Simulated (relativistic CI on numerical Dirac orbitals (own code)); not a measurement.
**Rg⁸⁵⁺: computed level list**

Calculated at this level of theory: Dirac-Coulomb-Breit CI, separate exchange-only KLI orbitals for each configuration, a model potential for QED, unscaled Slater integrals (own radial code, finite nucleus).

Configurations in the expansion (outside the closed core [Ne]): 3s2 3p6 3d8, 3s2 3p5 3d9, 3s2 3p4 3d10, 3s 3p6 3d9, 3p6 3d10, 3s2 3p6 3d7 4s, 3s 3p5 3d10, 3s2 3p6 3d7 4p, 3s2 3p6 3d7 4d, 3s2 3p4 3d9 4s, 3s2 3p5 3d8 4s, 3s2 3p6 3d7 4f, 3s2 3p6 3d6 4s2, 3s2 3p4 3d9 4p, 3s2 3p5 3d8 4p, 3s2 3p6 3d6 4s 4p. Levels of other configurations are missing.

The lowest level is 3s2 3p6 3d8 3F_4, with 82 % of that term; Hund's rules for 3s2 3p6 3d8 give 3F with J = 4, in agreement.

| No. | Configuration | Term | J | E (Ry) | % | Next component (%) | jj configuration (%) |
| --- | --- | --- | --- | --- | --- | --- | --- |
| 1 | 3s2 3p6 3d8 | 3F | 4 | 0.000 | 82 | 18 1G | 3d5/2^4 (100) |
| 2 | 3s2 3p6 3d8 | 1D | 2 | 1.205 | 48 | 44 3P | 3d5/2^4 (100) |
| 3 | 3s2 3p6 3d8 | 1S | 0 | 3.942 | 57 | 43 3P | 3d5/2^4 (100) |
| 4 | 3s2 3p6 3d8 | 3F | 3 | 33.643 | 100 |  | 3d3/2^3 3d5/2^5 (100) |
| 5 | 3s2 3p6 3d8 | 3P | 2 | 34.875 | 51 | 27 3F | 3d3/2^3 3d5/2^5 (100) |
| 6 | 3s2 3p6 3d8 | 1G | 4 | 35.284 | 82 | 18 3F | 3d3/2^3 3d5/2^5 (100) |
| 7 | 3s2 3p6 3d8 | 3P | 1 | 35.672 | 100 |  | 3d3/2^3 3d5/2^5 (100) |
| 8 | 3s2 3p6 3d8 | 3F | 2 | 68.178 | 65 | 29 1D | 3d3/2^2 3d5/2^6 (100) |
| 9 | 3s2 3p6 3d8 | 3P | 0 | 71.331 | 57 | 43 1S | 3d3/2^2 3d5/2^6 (100) |
| 10 | 3s2 3p5 3d9 | 3F° | 4 | 80.137 | 100 |  | 3p3/2^3 3d5/2^5 (100) |
| 11 | 3s2 3p5 3d9 | 1D° | 2 | 81.436 | 48 | 41 3P° | 3p3/2^3 3d5/2^5 (100) |
| 12 | 3s2 3p5 3d9 | 3D° | 3 | 83.417 | 73 | 23 1F° | 3p3/2^3 3d5/2^5 (100) |
| 13 | 3s2 3p5 3d9 | 1P° | 1 | 84.864 | 58 | 32 3P° | 3p3/2^3 3d5/2^5 (100) |
| 14 | 3s2 3p5 3d9 | 3D° | 2 | 115.610 | 54 | 19 1D° | 3p3/2^3 3d3/2^3 3d5/2^6 (100) |
| 15 | 3s2 3p5 3d9 | 3F° | 3 | 116.706 | 54 | 42 1F° | 3p3/2^3 3d3/2^3 3d5/2^6 (100) |
| 16 | 3s2 3p5 3d9 | 3P° | 0 | 116.738 | 100 |  | 3p3/2^3 3d3/2^3 3d5/2^6 (100) |
| 17 | 3s2 3p5 3d9 | 3P° | 1 | 116.764 | 51 | 41 3D° | 3p3/2^3 3d3/2^3 3d5/2^6 (100) |
| 18 | 3s2 3p4 3d10 | 3P | 2 | 164.447 | 67 | 33 1D | 3p3/2^2 (100) |
| 19 | 3s2 3p4 3d10 | 1S | 0 | 167.098 | 66 | 34 3P | 3p3/2^2 (100) |
| 20 | 3s2 3p5 3d9 | 3P° | 2 | 275.122 | 48 | 36 3D° | 3p1/2 3p3/2^4 3d5/2^5 (100) |
| 21 | 3s2 3p5 3d9 | 3F° | 3 | 275.794 | 43 | 35 1F° | 3p1/2 3p3/2^4 3d5/2^5 (100) |
| 22 | 3s2 3p6 3d7 4s | 5F | 5 | 296.480 | 51 | 41 3G | 3d5/2^3 4s (100) |
| 23 | 3s2 3p6 3d7 4s | 3F | 4 | 296.985 | 42 | 23 1G | 3d5/2^3 4s (100) |
| 24 | 3s2 3p6 3d7 4s | 3P | 2 | 298.429 | 50 | 18 3D | 3d5/2^3 4s (100) |
| 25 | 3s2 3p6 3d7 4s | 1P | 1 | 298.630 | 32 | 31 3D | 3d5/2^3 4s (100) |
| 26 | 3s2 3p6 3d7 4s | 3D | 3 | 299.410 | 54 | 21 5P | 3d5/2^3 4s (100) |
| 27 | 3s2 3p6 3d7 4s | 1D | 2 | 299.714 | 32 | 22 3D | 3d5/2^3 4s (100) |
| 28 | 3s2 3p5 3d9 | 3F° | 2 | 306.630 | 74 | 20 1D° | 3p1/2 3p3/2^4 3d3/2^3 3d5/2^6 (100) |
| 29 | 3s 3p6 3d9 | 3D | 3 | 308.347 | 100 |  | 3s 3d5/2^5 (100) |
| 30 | 3s 3p6 3d9 | 1D | 2 | 310.023 | 56 | 44 3D | 3s 3d5/2^5 (99) |
| 31 | 3s2 3p6 3d7 4p | 3F° | 4 | 310.789 | 34 | 27 5D° | 3d5/2^3 4p1/2 (100) |
| 32 | 3s2 3p6 3d7 4p | 3G° | 5 | 310.964 | 36 | 17 3H° | 3d5/2^3 4p1/2 (100) |
| 33 | 3s2 3p5 3d9 | 3D° | 1 | 311.174 | 49 | 34 1P° | 3p1/2 3p3/2^4 3d3/2^3 3d5/2^6 (100) |
| 34 | 3s2 3p6 3d7 4p | 3P° | 1 | 312.639 | 30 | 22 3D° | 3d5/2^3 4p1/2 (100) |
| 35 | 3s2 3p6 3d7 4p | 3D° | 2 | 312.708 | 29 | 24 3F° | 3d5/2^3 4p1/2 (100) |
| 36 | 3s2 3p6 3d7 4p | 3P° | 2 | 313.665 | 29 | 27 3D° | 3d5/2^3 4p1/2 (100) |
| 37 | 3s2 3p6 3d7 4p | 3F° | 3 | 313.769 | 27 | 22 3D° | 3d5/2^3 4p1/2 (100) |
| 38 | 3s2 3p6 3d7 4s | 5F | 4 | 330.428 | 72 | 11 1G | 3d3/2^3 3d5/2^4 4s (100) |
| 39 | 3s2 3p6 3d7 4s | 3F | 3 | 330.764 | 45 | 33 5F | 3d3/2^3 3d5/2^4 4s (100) |
| 40 | 3s2 3p6 3d7 4s | 5F | 5 | 331.013 | 41 | 27 3H | 3d3/2^3 3d5/2^4 4s (100) |
| 41 | 3s2 3p6 3d7 4s | 3F | 4 | 331.381 | 41 | 37 3H | 3d3/2^3 3d5/2^4 4s (100) |
| 42 | 3s2 3p6 3d7 4s | 5P | 2 | 331.926 | 34 | 23 3D | 3d3/2^3 3d5/2^4 4s (100) |
| 43 | 3s2 3p6 3d7 4s | 3D | 1 | 331.938 | 26 | 26 3P | 3d3/2^3 3d5/2^4 4s (100) |
| 44 | 3s2 3p6 3d7 4s | 3H | 6 | 331.955 | 100 |  | 3d3/2^3 3d5/2^4 4s (100) |
| 45 | 3s2 3p6 3d7 4s | 5P | 3 | 332.064 | 51 | 27 3D | 3d3/2^3 3d5/2^4 4s (100) |

Energies count from the lowest computed level; ° marks odd parity. Filled j subshells are mostly left out of the jj labels.

The mean weight of the leading LS term, summed over parents, in these 45 levels is 56 %, and that of the leading jj configuration (from the same eigenvectors) 100 %, so jj coupling describes them better and the LS labels are nominal.

At this charge energies of transitions that change n are usually good to better than 1 %, and those within a shell (Δn = 0) to a few per cent.

LS names give the leading component of a level, which can be under half, so a name can repeat, a term be missing and a line seem to break the LS rules.

Run time: the run behind this needed 1.7 s of wall time on one thread (processor not recorded).
